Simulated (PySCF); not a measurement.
## Substituent effects on chemical shifts

Parent skeleton `[CH:1]#[C:2][SiH2:3][SH:4]`; one hydrogen on atom 4 is replaced by X. Hydrogens on one atom are averaged.

[PySCF 2.14: shieldings: GIAO PBE0/pcSseg-1; coordinates at the GFN2-xTB level; rapidly exchanging positions averaged; relativity neglected; no solvent; one computed conformer]

Scale: ¹³C (σ = 186.93 ppm) and ²⁹Si (σ = 349.16 ppm) and ¹H (σ = 31.72 ppm) vs TMS; ³³S (σ = 503.73 ppm) against CS2 (reference shieldings calculated alike).

Parent (X = H): C1 106.1, C2 86.9, Si3 -58.4, S4 -235.6, H(C1) 2.16, H(Si3) 4.98 ppm. Effects are Δδ = δ(X) − δ(H), positive for deshielding.

Known members:
| X | C1 | C2 | Si3 | S4 | H(C1) | H(Si3) |
| --- | --- | --- | --- | --- | --- | --- |
| tBu | -1.0 | +2.7 | -5.7 | +215.9 | -0.07 | -0.01 |
| nPr | +0.1 | +2.9 | +8.4 | +116.8 | -0.01 | -0.08 |
| CH2CF3 | +2.7 | -4.0 | +10.5 | +60.1 | +0.12 | +0.14 |
| vinyl | +1.2 | -2.4 | -5.1 | +173.5 | +0.01 | -0.04 |

Four more derivatives gave (Δδ, ppm):
| compound | C1 | C2 | Si3 | S4 | H(C1) | H(Si3) |
| --- | --- | --- | --- | --- | --- | --- |
| 1 | -1.1 | -1.1 | +2.4 | +139.9 | -0.09 | -0.05 |
| 2 | -1.1 | -0.7 | +2.9 | +149.5 | -0.09 | +0.00 |
| 3 | +0.2 | -2.9 | +2.8 | +103.3 | -0.04 | +0.06 |
| 4 | +0.8 | -1.9 | -4.1 | +180.1 | +0.00 | +0.12 |

Their substituents are C2H5, Ph, cPr, iPr. Which is which?

Results:

1: X = cPr (C#C[SiH2]SC1CC1); 2: X = iPr (C#C[SiH2]SC(C)C); 3: X = C2H5 (C#C[SiH2]SCC); 4: X = Ph (C#C[SiH2]Sc1ccccc1).

Time and hardware: 9 timed runs behind this (PBE0/pcSseg-1 NMR shielding; inputs of 8 to 20 atoms) took 6 s to 2.1 min of wall time each (median 28 s), on one thread of various Arm Neoverse and Intel Xeon processors. The hosts were shared, so the times are rough.
